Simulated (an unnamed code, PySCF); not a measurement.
This unnamed-code input computes a r2SCAN/def2-TZVPD energy:

Unnamed-code input:
```yaml
crystal:
  periodic: [false, false, false]
  atoms:
    - {symbol: F, position_ang: [-1.24266727, 0.45784557, -0.84355110]}
    - {symbol: C, position_ang: [-0.34057539, 0.08116397, 0.06912834]}
    - {symbol: F, position_ang: [-1.01240281, -0.28696499, 1.16538175]}
    - {symbol: C, position_ang: [0.91024792, 0.91430640, 0.23464563]}
    - {symbol: C, position_ang: [1.56088113, -0.14473149, -0.23256775]}
    - {symbol: O, position_ang: [0.47768892, -1.01079204, -0.42950334]}
    - {symbol: H, position_ang: [1.12676465, 1.90769370, 0.57812612]}
    - {symbol: H, position_ang: [2.56403278, -0.46371582, -0.46581252]}
basis:
  gaussian:
    orbitals: def2-TZVPD
hamiltonian:
  xc: {name: r2SCAN}
output: {forces: true}
```

**Question.** Write an input for the same energy in PySCF and say what it gives.

**Answer.** 
```python
from pyscf import gto, scf, dft

mol = gto.M(
    atom='''
    F    -1.24266727    0.45784557   -0.84355110
    C    -0.34057539    0.08116397    0.06912834
    F    -1.01240281   -0.28696499    1.16538175
    C     0.91024792    0.91430640    0.23464563
    C     1.56088113   -0.14473149   -0.23256775
    O     0.47768892   -1.01079204   -0.42950334
    H     1.12676465    1.90769370    0.57812612
    H     2.56403278   -0.46371582   -0.46581252
    ''',
    basis='def2-tzvpd',
    charge=0,
    spin=0,
    verbose=4,
)

mf = dft.RKS(mol, xc='r2scan').density_fit(auxbasis='def2-universal-jkfit')
mf.grids.level = 4
mf.conv_tol = 1e-9
mf.max_cycle = 100
mf.max_memory = 1500
mf.kernel()
if not mf.converged:
    mf = mf.newton()
    mf.kernel(mf.make_rdm1())
mf.analyze()
```
It gives -390.34650 Eh, and the unnamed code -390.34641 Eh, a difference of 0.09 mEh, from the treatment of integrals and grids.
